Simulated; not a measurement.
Ionisation ladder of cadmium, from Cd44+ to Cd47+. Each ion is in the ground configuration listed by NIST, and IE = E(next ion) - E(this ion), with E = 0 for the bare nucleus. Calculated with a radial shooting solver on a logarithmic mesh with Libxc functionals: non-relativistic Kohn-Sham, PBE, spin-polarised, spherical densities, point nucleus; open shells are filled with parallel spins first (spin-orbit coupling, left out, can overturn this in heavy ions); relativity is left out, which matters for an element this heavy.

| species | configuration | E (hartree) | IE, Delta-SCF (eV) | -e(HOMO) (eV) | HOMO | <r> HOMO (bohr) | IE, NIST (eV) | kind | error (eV) |
|---|---|---|---|---|---|---|---|---|---|
| Cd44+ | [He] 2s2 | -2805.16688 | 7138.3 | 7064.8 | 2s | 0.129 | 7414 | semi-emp. | -275.7 |
| Cd45+ | [He] 2s1 | -2542.84035 | 7327.9 | 7254.1 | 2s up | 0.128 | 7608.0 | theory | -280.0 |
| Cd46+ | [He] | -2273.54387 | 30527 | 30232 | 1s | 0.0315 | 31451.1 | theory | -923.9 |
| Cd47+ | 1s1 | -1151.69194 | 31339 | 31041 | 1s up | 0.0313 | 32341.6 | theory | -1002.5 |

Reference values: NIST Atomic Spectra Database (exp. = measured, semi-emp. = semi-empirical, theory = theoretical value adopted there). The ionisation energy per charge of the ion left behind rises most, in proportion, at Cd46+ ([He]), from 159.30 to 649.51 eV. Relativity is left out here, which matters for elements this heavy.

Time and hardware: 4 timed runs behind this needed 0.03 to 0.05 s of wall time each, on one thread (processor not recorded).
